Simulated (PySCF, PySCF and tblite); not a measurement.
A run on one conformer of C₈H₁₂Ge, numbered as in [CH2:1]=[CH:2][C:3]1=[C:4]([GeH3:5])[CH2:6][CH:7]=[CH:8][CH2:9]1, from an ensemble study. The sound level was PBE0/6-31G* on GFN2-xTB geometries.

Input:

```
{"job": {"xc": "PBE0", "basis": "6-31G*", "scf": {"conv": 0.001, "max_cycle": 84}, "kind": "nmr", "pop": false}, "charge": 0, "multiplicity": 1}
C      2.987870     0.380204     0.144243
C      1.725143     0.793221     0.145171
C      0.541254    -0.038336     0.018209
C     -0.680677     0.511775     0.027005
Ge    -1.009665     2.436940     0.208201
C     -1.937516    -0.296865    -0.103726
C     -1.707474    -1.764543    -0.243096
C     -0.505158    -2.308338    -0.249233
C      0.759457    -1.523120    -0.120508
H      3.803152     1.076273     0.243947
H      3.264922    -0.655441     0.045052
H      1.522577     1.855895     0.248145
H     -0.499379     3.020303     1.489701
H     -0.432617     3.257192    -0.904214
H     -2.491149     2.660859     0.188818
H     -2.506971     0.068693    -0.969690
H     -2.574543    -0.107472     0.771524
H     -2.595155    -2.375224    -0.340550
H     -0.382183    -3.378397    -0.351306
H      1.319930    -1.884812     0.750360
H      1.389262    -1.711863    -0.998524
```

Command: OMP_NUM_THREADS=1 python ens_run.py task.json out

Output:

```
final grid: 167168 points
cycle   1  E = -2388.0142540487  dE =  6.946e-01  |g| = 5.393e-01  |ddm| = 4.397e+00
cycle   2  E = -2388.0085655140  dE =  5.689e-03  |g| = 5.796e-01  |ddm| = 1.131e+00
cycle   3  E = -2388.0750809338  dE = -6.652e-02  |g| = 5.418e-02  |ddm| = 6.967e-01
cycle   4  E = -2388.0755149482  dE = -4.340e-04  |g| = 3.326e-02  |ddm| = 9.567e-02
cycle   5  E = -2388.0757907999  dE = -2.759e-04  |g| = 1.026e-02  |ddm| = 4.334e-02
converged SCF energy = -2388.0757907999

GIAO shielding tensors (ppm)
atom      isotropic    diamagn.    paramagn.     s11        s22        s33       span
  0 C       87.379     258.556    -171.177     -4.326     85.121    181.341    185.667
  1 C       61.837     257.815    -195.978    -37.528     74.768    148.271    185.799
  2 C       60.890     250.374    -189.484    -39.977     52.308    170.339    210.316
  3 C       66.488     251.691    -185.204     -8.861     50.690    157.634    166.495
  4 Ge    1718.975    2761.267   -1042.292   1615.358   1716.516   1825.051    209.692
  5 C      158.712     250.874     -92.161    137.437    161.468    177.231     39.794
  6 C       77.295     251.654    -174.359    -22.141     82.748    171.276    193.417
  7 C       76.592     251.556    -174.965    -23.248     82.297    170.725    193.973
  8 C      169.032     253.443     -84.411    151.305    175.117    180.673     29.368
  9 H       27.166      29.488      -2.323     25.308     25.681     30.507      5.199
 10 H       27.399      33.181      -5.782     25.298     25.346     31.554      6.256
 11 H       26.030      33.571      -7.541     22.214     22.442     33.434     11.220
 12 H       28.155      30.585      -2.430     21.343     23.422     39.701     18.358
 13 H       28.162      30.569      -2.407     21.375     23.388     39.721     18.346
 14 H       28.683      30.354      -1.671     21.655     24.503     39.891     18.236
 15 H       29.279      30.823      -1.544     24.205     30.400     33.231      9.025
 16 H       29.275      30.825      -1.550     24.205     30.398     33.223      9.018
 17 H       26.690      27.473      -0.783     24.429     27.187     28.455      4.026
 18 H       26.551      27.736      -1.186     24.095     26.954     28.604      4.509
 19 H       29.560      32.316      -2.756     24.908     29.568     34.205      9.297
 20 H       29.549      32.352      -2.803     24.865     29.595     34.187      9.322
```

**Question.** What is wrong with this calculation, and what did it do to the result?

**Answer.** The setting at fault: SCF threshold far too loose. Its loose threshold was met, which isn't self-consistency. Shieldings averaged over the conformers (ppm), as run and sound:
```csv
atoms,as run,sound
C1,87.4,87.9
C2,61.8,61.6
C3,60.9,60.6
C4,66.5,66.3
Ge5,1719.0,1722.7
C6,158.7,158.8
C7,77.3,77.3
C8,76.6,76.7
C9,169.0,169.0
H1a,27.2,27.3
H1b,27.4,27.4
H2,26.0,25.9
H5,28.3,28.3
H6,29.3,29.2
H7,26.7,26.7
H8,26.6,26.5
H9,29.6,29.6
```

Time and hardware: inputs of 21 atoms, on one thread of Arm Neoverse V2. PBE0/6-31G* NMR shielding in PySCF, 24 s. The hosts were shared, so the times are rough.
